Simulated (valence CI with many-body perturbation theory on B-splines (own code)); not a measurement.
# Rn54+: key properties

Calculated by relativistic CI+MBPT: four valence electrons over a frozen Dirac-Fock core [Ar] 3d10, a basis of 11 s, 11 p, 9 d, 7 f, 5 g, 2 h, 1 i functions for each j, with the one-electron correlation potential Σ1, the two-electron term Σ2, the three-electron term Σ3, Breit, model QED; selected CI, second order for the rest (own B-spline code, finite nucleus).

The last digits are not significant, and no measured levels were compared; by estimate large intervals hold to a few tenths of a per cent, small ones and those within an open d or f shell to about a per cent.

Levels are named by their leading jj configuration (3d3/2^4 stands for four electrons in 3d with j = 3/2), which in mixed levels can hold well under half, so a name can repeat and another be missing.

Rates and lifetimes use the calculated energies. Strong lines usually hold to 10 to 20 %, long lifetimes can be off by a factor of two.

**Question.** What is the ground level?

**Answer.** (4s^2 4p1/2^2) J=0, composition 69 % 4s²4p² ³P + 31 % 4s²4p² ¹S.

**Question.** Among levels below 840.90 eV, which E1 lines absorb most strongly from the ground level?

**Answer.** to (4s^2 4p1/2 4d3/2) J=1 at 2.885 nm, f = 1.79; to (4s 4p1/2^2 4p3/2) J=1 at 3.471 nm, f = 0.633; to (4s 4p1/2 4p3/2^2) J=1 at 2.167 nm, f = 0.00106.

**Question.** What is the ionisation energy?

**Answer.** 3435.1 eV; NIST lists 3433 ± 5 eV (theoretical).

**Question.** What are the static dipole polarisabilities of the lowest levels?

**Answer.** (4s^2 4p1/2^2) J=0 0.0122 bohr³, of which the core gives 0.000976.

**Question.** Where does the other parity begin?

**Answer.** At (4s 4p1/2^2 4p3/2) J=2, 339.11 eV.

**Question.** How well does LS coupling describe the low levels?

**Answer.** Among the lowest 20 levels the leading LS term, summed over configurations, holds 59 % on average. For single configurations the figures are 58 % in LS and 97 % in jj coupling. Terms mix most in the J = 2 level at 541.34 eV, where the leading one holds 30 %.

**Question.** Name the longest-lived excited levels whose lifetime is computed, and their main decay.

**Answer.** (4s^2 4p1/2 4p3/2) J=2 at 215.62 eV lives 273 ns, mostly by E2 to (4s^2 4p1/2^2) J=0; (4s^2 4p1/2 4p3/2) J=1 at 210.34 eV lives 17.3 ns, mostly by M1 to (4s^2 4p1/2^2) J=0; (4s^2 4p3/2 4d5/2) J=4 at 669.01 eV lives 12.2 ns, mostly by M1 to (4s^2 4p1/2 4d5/2) J=3.

Timing: the run behind this took 2.7 min (wall time) on one thread of Intel Xeon 6975P-C (Granite Rapids). The host was shared with other jobs.
